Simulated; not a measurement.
A structure relaxed at PBE0-D4/def2-TZVP, charge 0, multiplicity 1:

Cartesian coordinates in Å:
```
F 1.2528 0.4059 -1.0881
C 0.2873 -0.0004 -0.2320
Te 0.6965 -1.9190 0.6181
C -0.4660 1.0232 0.4770
O -0.9843 0.2973 -0.6514
H 0.3792 -2.6722 -0.8231
H -0.9401 0.8034 1.4288
H -0.2254 2.0617 0.2708
```

(1) Give its formula and SMILES.

(2) Summarise the bond lengths by kind.

Results:

(1) C2H3FOTe, `FC1([TeH])CO1`.

(2) 1 × C–F 1.353 Å; 1 × C–Te 2.138 Å; 1 × C–C 1.455 Å; 2 × C–O 1.372 to 1.438 Å; 1 × H–Te 1.657 Å; 2 × C–H 1.086 Å.

Results of the Gaussian-basis code of the program.

Wall time of a run on this molecule: PBE0-D4/def2-TZVP vibrational analysis, 2 min. It ran on 4 threads of Arm Neoverse V1. Shared host; development build.
